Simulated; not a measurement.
Results of a calculation; reference values are marked as such.
Species: neutral astatine. Configuration: [Hg] 6p5 (the NIST ground configuration).

Code: a radial shooting solver on a logarithmic mesh with Libxc functionals. Model: scalar-relativistic Kohn-Sham, PBE, spin-polarised, spherical densities, finite nucleus; open shells are filled with parallel spins first (spin-orbit coupling, left out, can overturn this in heavy ions); Fermi nuclear charge, rms radius 5.5391 fm.

Energy parts (hartree):
part                       energy
total                 -22859.9425
kinetic                26097.2751
electron-nucleus      -57264.2574
Hartree                 8718.0730
exchange-correlation    -411.0332

Orbitals (lengths in bohr, moments of r in powers of bohr; <r^-3> diverges for s and p1/2):
orbital,occ.,eigenvalue (hartree),<1/r>,<r^-3>,<r^2>,<r>
1s up,1,-3522.684,107.2,-,0.0003253,0.01529
1s down,1,-3522.683,107.2,-,0.0003253,0.01529
2s up,1,-638.6919,25.21,-,0.004911,0.06431
2s down,1,-638.6917,25.21,-,0.004911,0.06431
2p up,3,-543.4464,21.86,34170,0.004236,0.05883
2p down,3,-543.4460,21.86,34170,0.004236,0.05883
3s up,1,-155.8392,9.337,-,0.03151,0.1659
3s down,1,-155.8388,9.337,-,0.03151,0.1659
3p up,3,-128.8017,8.373,8037,0.03294,0.1685
3p down,3,-128.8013,8.373,8037,0.03294,0.1685
3d up,5,-102.4231,7.833,952.5,0.02731,0.1528
3d down,5,-102.4228,7.833,952.5,0.02731,0.1528
4s up,1,-36.70215,4.040,-,0.1489,0.3633
4s down,1,-36.70151,4.040,-,0.1489,0.3633
4p up,3,-27.84315,3.612,2018,0.1713,0.3884
4p down,3,-27.84248,3.612,2018,0.1713,0.3884
4d up,5,-17.95991,3.255,213.6,0.1903,0.4064
4d down,5,-17.95915,3.255,213.6,0.1903,0.4064
4f up,7,-7.14809,2.883,44.99,0.2071,0.4177
4f down,7,-7.14723,2.883,45.00,0.2071,0.4177
5s up,1,-6.84814,1.741,-,0.6962,0.7888
5s down,1,-6.84630,1.741,-,0.6962,0.7888
5p up,3,-4.29403,1.498,408.9,0.9013,0.8951
5p down,3,-4.29229,1.498,408.9,0.9008,0.8949
5d up,5,-1.45770,1.169,30.83,1.451,1.124
5d down,5,-1.45382,1.171,30.93,1.444,1.121
6s up,1,-0.71977,0.6594,-,4.317,1.957
6s down,1,-0.70064,0.6624,-,4.296,1.951
6p up,3,-0.25495,0.4851,39.50,7.913,2.625
6p down,2,-0.23351,0.4827,39.29,8.078,2.646

The highest occupied level is 6p down at -6.354 eV. The density falls to 0.001 e/bohr^3 at r = 4.66 bohr. Summed over all electrons, <r^2> = 76.48 bohr^2, which gives a Langevin (diamagnetic) susceptibility term of -60.6 x 10^-6 cm^3/mol. For comparison, the ionisation energy in NIST's Atomic Spectra Database is 9.318 eV (measured). In exact Kohn-Sham theory the highest level is minus the ionisation energy, but local and semilocal functionals leave it too shallow, through self-interaction and a potential that decays too fast; potentials with the right tail come closer. The electron density at the nucleus is 3.807e+06 e/bohr^3 (large components only).

Run on one thread of a shared host, so times are rough (Intel(R) Xeon(R) Platinum 8259CL CPU @ 2.50GHz): 0.45 s of CPU time, 0.45 s wall, 15 iterations on 2440 mesh points.
